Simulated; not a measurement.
One start relaxed at several levels (unnamed code in def2-TZVP with def2 ECPs; the program runs unrestricted): [OsO]+, multiplicity 4.

```xyz
2

Os     0.0238     0.0326    -0.9468
O     -0.0238    -0.0326     0.9468
```
Charge +1, spin multiplicity 4.

Bonds are judged by distance (1.2 times the sum of covalent radii, 1.32 for bridging hydrogen, 1.5 where pieces are held stiffly; atoms across a flat four-ring of two O, N, S or halogen bridges, and doubly bridged s-block atoms, are not joined).

The multiplicity alone is fixed; the levels may sit in different spatial states.

| level | first stationary point | lowering from it (kcal/mol) | final structure | point group | O–Os bonds (Å) | lowest mode (cm⁻¹) | rough cost (core-s, shared machine) |
|---|---|---|---|---|---|---|---|
| PBE | minimum | 0.0 | same bonds | C∞v | 1.667 | 1029 | 90 |
| r2SCAN | minimum | 0.0 | same bonds | C∞v | 1.659 | 1005 | 200 |
| B3LYP (VWN5) | minimum | 0.0 | same bonds | C∞v | 1.661 | 1044 | 100 |
| PBE0 | minimum | 0.0 | same bonds | C∞v | [?] | [?] | 100 |

### Question
Estimate the withheld PBE0 entries.

### Answer

- PBE0, O–Os bonds (Å): 1.647
- PBE0, lowest mode (cm⁻¹): 1067

Spin–orbit coupling is left out, which matters for heavy atoms.
PBE: At this level the state lies 0.43 kcal/mol above the end found at multiplicity 6.
PBE: At the end point <S²> = 3.76.
r2SCAN: At this level the state lies 7.77 kcal/mol above the end found at multiplicity 6.
r2SCAN: At the end point <S²> = 3.84.
B3LYP (VWN5): At this level the state lies 1.29 kcal/mol above the end found at multiplicity 6.
B3LYP (VWN5): At the end point <S²> = 3.77.
PBE0: At this level the state lies 5.47 kcal/mol above the end found at multiplicity 6.
PBE0: At the end point <S²> = 3.79.
